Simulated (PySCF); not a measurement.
Ranking problems on computed properties.

Species are written as SMILES; each is one conformer at its optimised geometry, gas phase, non-relativistic unless stated. Electronic properties by PySCF.

The conformers computed, where there is a choice (atom-mapped SMILES and torsion angles):
- `[CH:1]#[C:2]/[CH:3]=[CH:4]\[O:5][CH2:6][CH:7]=[O:8]`: C3–C4–O5–C6 180°, C4–O5–C6–C7 -178°, O5–C6–C7–O8 179°
- `[NH2:1][SiH2:2][NH:3][c:4]1[cH:5][cH:6][cH:7][cH:8][cH:9]1`: N1–Si2–N3–C4 162°, Si2–N3–C4–C5 7°, H–N1–Si2–N3 -74°, H–N1–Si2–N3 139°
- `[CH2:1]=[CH:2][O:3][CH:4]([CH3:5])[CH3:6]`: C1–C2–O3–C4 1°, C2–O3–C4–C5 -158°
- `[CH3:1][S:2][GaH:3][CH:4]1[CH2:5][CH2:6]1`: C1–S2–Ga3–C4 -177°, S2–Ga3–C4–C5 -31°
- `[BH3-:1][n+:2]1[cH:3][cH:4][cH:5][c:6]([CH2:7][CH3:8])[cH:9]1`: C5–C6–C7–C8 89°
- `[CH3:1][CH2:2][O:3][CH:4]1[CH2:5][CH2:6]1`: C1–C2–O3–C4 179°, C2–O3–C4–C5 -83°

The conformers of `C[C@H]1CCOC1` aren't listed.

Problem. Rank by dipole moment, highest first (CAM-B3LYP/def2-SVPD at PBE0-D3(BJ)/def2-SVP geometries).
A. `C=COC(C)C`
B. `N[SiH2]Nc1ccccc1`
C. `C#C/C=C\OCC=O`
D. `[SiH3][C@H](Cl)[GeH3]`

Solution. B (2.21 D), C (2.01 D), D (1.59 D), A (1.10 D).

Problem. Give the two extremes of that set in atomic units.

Solution. `C=COC(C)C`: 0.43 au; `N[SiH2]Nc1ccccc1`: 0.87 au.

Problem. Rank by HOMO energy, lowest first (CAM-B3LYP/def2-SVPD at PBE0-D3(BJ)/def2-SVP geometries).
A. `C#C[SiH2][PH3+]`
B. `c1c(N[SiH2]N)cccc1`
C. `C1CCCOC1`
D. `C[S][GaH][CH]1CC1`
E. `C=COC(C)C`
F. `[SiH3][C@H](Cl)[GeH3]`

Solution. A (-14.17 eV), F (-9.33 eV), C (-8.66 eV), D (-8.17 eV), E (-7.95 eV), B (-7.08 eV).

Problem. Rank by HOMO–LUMO gap, lowest first (CAM-B3LYP/def2-SVPD at PBE0-D3(BJ)/def2-SVP geometries).
A. `C#C[SiH2][PH3+]`
B. `[SiH3][C@H](Cl)[GeH3]`
C. `C#C/C=C\OCC=O`
D. `C=COC(C)C`
E. `O1CC[C@H](C)C1`
F. `N[SiH2]Nc1ccccc1`

Solution. C (7.60 eV), F (8.01 eV), D (9.32 eV), A (9.54 eV), B (9.99 eV), E (10.09 eV).

Problem. Rank by smallest rotational constant, lowest first (PBE0-D3(BJ)/def2-SVP).
A. `C#C/C=C\OCC=O`
B. `[BH3-][n+]1cccc(CC)c1`
C. `C1OCCCC1`
D. `C1C(C1)OCC`
E. `[SiH3][C@H](Cl)[GeH3]`

Solution. A (0.745 GHz), B (0.896 GHz), E (1.138 GHz), D (1.759 GHz), C (2.620 GHz).

Problem. By how much do the two ends of that ranking differ?

Solution. By 1.875 GHz, between `C1CCOCC1` and `C#C/C=C\OCC=O`.

Problem. Rank by lowest triplet excitation (Tamm–Dancoff), highest first (TDA CAM-B3LYP/def2-SVPD at PBE0-D3(BJ)/def2-SVP geometries).
A. `[SiH3][C@H](Cl)[GeH3]`
B. `C1CCOCC1`
C. `O(C(C)C)C=C`
D. `N[SiH2]NC1=CC=CC=C1`
E. `C#C[SiH2][PH3+]`

Solution. B (7.04 eV), A (5.69 eV), E (4.62 eV), C (4.32 eV), D (3.88 eV).

Problem. Give the two extremes of that set in kJ/mol.

Solution. `N[SiH2]Nc1ccccc1`: 374 kJ/mol; `C1CCOCC1`: 679 kJ/mol.

Problem. Rank by vertical ionisation energy, lowest first (ΔSCF CAM-B3LYP/def2-SVPD at PBE0-D3(BJ)/def2-SVP geometries).
A. `[C@@H]([GeH3])([SiH3])Cl`
B. `C[S][GaH][CH]1CC1`
C. `N[SiH2]Nc1ccccc1`
D. `C#C[SiH2][PH3+]`
E. `C=COC(C)C`
F. `C1CCOCC1`

Solution. C (7.65 eV), E (8.82 eV), B (8.93 eV), F (9.50 eV), A (10.12 eV), D (15.17 eV).

Wall times: PBE0-D3(BJ)/def2-SVP geometry optimisation (5 runs, 11 to 21 atoms), 45 to 92 s each; TDDFT CAM-B3LYP/def2-SVPD (8 runs, 10 to 19 atoms), 40 s to 4.6 min each. They ran on one thread of various AMD EPYC, Arm Neoverse and Intel Xeon processors (where recorded). Each time covers all that its run computed. Some hosts were shared with other jobs, which can slow a run.
